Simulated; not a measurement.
All-electron atom: Zr3+ in [Kr] 4d1. Calculated with a radial shooting solver on a logarithmic mesh with Libxc functionals: scalar-relativistic Kohn-Sham, LDA (Slater exchange, Perdew-Wang correlation), spin-polarised, spherical densities, finite nucleus; open shells are filled with parallel spins first (spin-orbit coupling, left out, can overturn this in heavy ions); Fermi nuclear charge, rms radius 4.2694 fm.

Normalised radial functions P(r) = r R(r), r in bohr:

| r | 3d up | 4s down | 4p up |
|---|---|---|---|
| 0.003345 | 0.0001 | 0.0874 | 0.0035 |
| 0.004462 | 0.0001 | 0.1098 | 0.0059 |
| 0.005904 | 0.0003 | 0.1347 | 0.0098 |
| 0.007812 | 0.0006 | 0.1616 | 0.0161 |
| 0.01042 | 0.0014 | 0.1887 | 0.0266 |
| 0.01379 | 0.0031 | 0.2095 | 0.0426 |
| 0.01824 | 0.0068 | 0.2170 | 0.0671 |
| 0.02413 | 0.0144 | 0.2007 | 0.1028 |
| 0.03219 | 0.0305 | 0.1461 | 0.1530 |
| 0.04259 | 0.0617 | 0.0471 | 0.2133 |
| 0.05635 | 0.1203 | -0.0937 | 0.2755 |
| 0.07456 | 0.2237 | -0.2479 | 0.3180 |
| 0.09945 | 0.3978 | -0.3550 | 0.3041 |
| 0.1316 | 0.6458 | -0.3242 | 0.1949 |
| 0.1741 | 0.9566 | -0.1061 | -0.0222 |
| 0.2304 | 1.2674 | 0.2454 | -0.2947 |
| 0.3072 | 1.4727 | 0.5359 | -0.4911 |
| 0.4065 | 1.4543 | 0.4949 | -0.4377 |
| 0.5379 | 1.1993 | 0.0508 | -0.0841 |
| 0.7174 | 0.7891 | -0.5963 | 0.4544 |
| 0.9492 | 0.4055 | -1.0139 | 0.8727 |
| 1.256 | 0.1518 | -0.9891 | 0.9664 |
| 1.662 | 0.0381 | -0.6419 | 0.7404 |
| 2.216 | 0.0054 | -0.2684 | 0.3885 |
| 2.932 | 0.0004 | -0.0708 | 0.1369 |
| 3.88 | 0.0000 | -0.0103 | 0.0289 |
| 5.134 | 0.0000 | -0.0007 | 0.0032 |
| 6.847 | 0.0000 | 0.0000 | 0.0001 |
| 9.06 | 0.0000 | 0.0000 | 0.0000 |

3d up: eigenvalue -202.84 eV, 0 radial nodes, <r> = 0.453 bohr, 90 % of the charge inside 0.729 bohr. 4s down: eigenvalue -81.320 eV, 3 radial nodes at r = 0.0471, 0.191, 0.551 bohr, <r> = 1.20 bohr, 90 % of the charge inside 1.75 bohr. 4p up: eigenvalue -59.611 eV, 2 radial nodes at r = 0.170, 0.564 bohr, <r> = 1.34 bohr, 90 % of the charge inside 1.99 bohr.

The run behind this took 0.2 s on one thread (processor not recorded).
